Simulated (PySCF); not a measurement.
Sb(Cl)2(Me) (CH3Cl2Sb), SMILES [CH3][Sb]([Cl])[Cl]. Atoms are numbered in the order given.

```xyz
7

Sb    -0.4754    -0.3287     0.0000
Cl     0.3724     0.9719     1.8322
Cl     0.3724     0.9719    -1.8322
C      1.1964    -1.7353     0.0000
H      1.7964    -1.5505    -0.9012
H      1.7964    -1.5505     0.9012
H      0.8123    -2.7663     0.0000
```

The structure is a stationary point at B3LYP-D3(BJ)/def2-SVP. The geometry has at least one imaginary mode, so it is a saddle point at that level. The structure was generated by enumeration; whether it is a known compound was not checked. The def2 effective core potentials stand for the cores of Sb; spin–orbit coupling is left out.

Computed with C-PCM-M06-2X/def2-SVP run with PySCF.

The values are the electrostatic part of the solvation free energy, E(continuum) − E(gas) at the gas-phase geometry, in a cavity of scaled van der Waals radii (PySCF's table); cavitation and dispersion terms are not included. A continuum can't describe solvent molecules that bind to the metal. In vacuum the orbital gap is 8.03 eV. The dipole moment in vacuum is 3.52 D.

Computed values in water (ε = 78.36), acetone (ε = 20.49), 1-octanol (ε = 9.86):
```json
[
 {"solvent": "water", "ε": "78.36", "ΔG(elec) (kcal/mol)": "-5.9", "dipole (D)": "4.88", "gap (eV)": "8.14"},
 {"solvent": "acetone", "ε": "20.49", "ΔG(elec) (kcal/mol)": "-5.6", "dipole (D)": "4.81", "gap (eV)": "8.14"},
 {"solvent": "1-octanol", "ε": "9.86", "ΔG(elec) (kcal/mol)": "-5.3", "dipole (D)": "4.72", "gap (eV)": "8.13"}
]
```
